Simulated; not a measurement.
All-electron atom: Po V in [Hg]. All-electron calculation, Dirac Kohn-Sham, LDA (Slater exchange, Perdew-Wang correlation), spin-unpolarised, spherical densities, finite nucleus; Fermi nuclear charge, rms radius 5.5628 fm. Program: a radial shooting solver on a logarithmic mesh with Libxc functionals.

Radial electron density D(r) = 4 pi r^2 rho(r):

| r (bohr) | D(r) (e/bohr) |
|---|---|
| 0.002224 | 41.29 |
| 0.00299 | 57.98 |
| 0.003987 | 77.33 |
| 0.005361 | 98.18 |
| 0.00715 | 115.3 |
| 0.009613 | 124.3 |
| 0.01282 | 121.8 |
| 0.0171 | 112.9 |
| 0.02299 | 111.4 |
| 0.03067 | 128.8 |
| 0.04123 | 154.1 |
| 0.05499 | 154.7 |
| 0.07393 | 131.1 |
| 0.09861 | 131.7 |
| 0.1326 | 150.5 |
| 0.1768 | 121.1 |
| 0.2377 | 86.99 |
| 0.3171 | 101.2 |
| 0.4263 | 83.84 |
| 0.5686 | 42.96 |
| 0.7644 | 28.82 |
| 1.02 | 21.47 |
| 1.371 | 10.70 |
| 1.828 | 4.038 |
| 2.458 | 1.020 |
| 3.278 | 0.1315 |
| 4.408 | 0.005138 |

D(r) has 4 maxima, at r = 0.0103, 0.0480, 0.133, 0.338 bohr, and minima at 0.0206, 0.0847, 0.242 bohr, inside which lie 2.04, 10.97, 30.15 electrons.

The calculation behind this took 0.12 s of wall time on one thread (processor not recorded).
